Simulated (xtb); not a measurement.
xtb was given this input:
```
$ xtb mol.xyz --gfn 2 --uhf 1 --json

# file mol.xyz
22

C      3.95458458     0.54005173    -0.81426712
O      3.29792334    -0.57265350    -0.38070668
C      1.89713087    -0.51733289    -0.42104482
C      1.34177247     0.39623132     0.69245898
O     -0.03291691     0.64742175     0.57505320
C     -0.86611075    -0.41172288     0.99382332
C     -2.31785136     0.00564987     0.78912803
O     -2.69696075    -0.29665777    -0.53153265
C     -3.98335874     0.16411432    -0.85195788
H      5.02065834     0.43022957    -0.80922714
H      3.46792314     1.18958572    -1.52169950
H      1.54282694    -0.13816912    -1.38924016
H      1.55389367    -1.54621178    -0.28827200
H      1.58253291    -0.03664954     1.67449105
H      1.83172198     1.37115222     0.60795202
H     -0.68199352    -0.63029977     2.05681713
H     -0.68348550    -1.31910175     0.40591165
H     -2.40591963     1.08491275     0.97854974
H     -2.96680410    -0.53149007     1.49921393
H     -4.04986877     1.25548999    -0.76307065
H     -4.17069644    -0.12835266    -1.88287971
H     -4.74215675    -0.28792824    -0.19990064
```

Problem. Estimate the partial charges in atom order that GFN2-xTB in xtb returns for this input.

Solution. C1 -0.02, O2 -0.24, C3 0.07, C4 0.07, O5 -0.31, C6 0.08, C7 0.08, O8 -0.31, C9 0.04, H10 0.05, H11 0.03, H12 0.05, H13 0.05, H14 0.03, H15 0.07, H16 0.03, H17 0.05, H18 0.05, H19 0.03, H20 0.03, H21 0.06, H22 0.03

Problem. What total energy does GFN2-xTB give?

Solution. -31.5666 Eh

Problem. What dipole moment does GFN2-xTB give?

Solution. 2.11 D
